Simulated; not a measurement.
`CC[NH][GeH3]` + `[SiH3]Cl` → `Cl[SiH2][GeH3]` + `CCN` at 400 K and 1 bar (formal exchange of groups at a Ge–N bond).

Computed with an electronic-structure code on PBE0-D4/def2-TZVP structures; ΔE is electronic, products minus reactants. CBS: MP2 limit from def2 TZ/QZ plus the TZ coupled-cluster correction, frozen cores. This one scheme is used for every species. For Ge outer-core shells are correlated without core-valence functions, which leaves a few kJ/mol of doubt a bond. Scalar relativity is left out up to krypton. One conformer a species, not always the lowest.

```tsv
species	CCSD(T)/CBS energy (Eh)	H − E (kJ/mol)	S (J/(mol·K))
`CC[NH][GeH3]`	-2212.32878	310.2	375.9
`[SiH3]Cl`	-750.69636	85.8	267.3
`Cl[SiH2][GeH3]`	-2828.01436	138.8	365.7
`CCN`	-135.01652	265.7	294.1
```

H − E and S are ideal-gas, rigid-rotor, harmonic terms from PBE0-D4/def2-TZVP, for one conformer and one mirror image of each species. 1 Eh = 2625.50 kJ/mol, R = 8.31446 J/(mol·K).

Problem. By hand: ΔE, ΔH, ΔS and ΔG.

Solution. ΔE = (-2828.01436) + (-135.01652) − (-2212.32878) − (-750.69636) = -0.00574 Eh = -15.1 kJ/mol. Δ(H − E) = 138.8 + 265.7 − 310.2 − 85.8 = 8.5, so ΔH = -6.6 kJ/mol. ΔS = 365.7 + 294.1 − 375.9 − 267.3 = 16.6 J/(mol·K). ΔG = -6.6 − 400 × (16.6)/1000 = -13.2 kJ/mol.

Problem. By hand: the equilibrium constant, and the temperature at which ΔG would vanish if ΔH and ΔS stayed fixed.

Solution. log₁₀ K = −ΔG/(RT ln 10) = 1.7. ΔH and −TΔS have one sign here, so there is no such temperature.

TΔS isn't small against ΔH here. A doubt of 5 kJ/mol in ΔE shifts log₁₀ K by 0.7 here. Other conformers and mirror images would add mixing entropy, several J/(mol·K) or more a flexible species. These are equilibria of isolated gas molecules and say nothing of rates. Largest T1 diagnostic: 0.011 (customary marks: 0.02 for closed shells, 0.045 for open ones).

Wall times of runs on species here (5 to 13 atoms): PBE0-D4/def2-TZVP relaxation (4 runs), 5.5 to 25 s each on 2 threads, plus one NVIDIA H100 GPU for one of the runs; PBE0-D4/def2-TZVP vibrational analysis (4 runs), 13 s to 2.7 min each on 2 threads, plus one NVIDIA H100 GPU for one of the runs. The processor was AMD EPYC 7R13 (where recorded). Some hosts and some GPUs were shared with other jobs. The program was a development build.
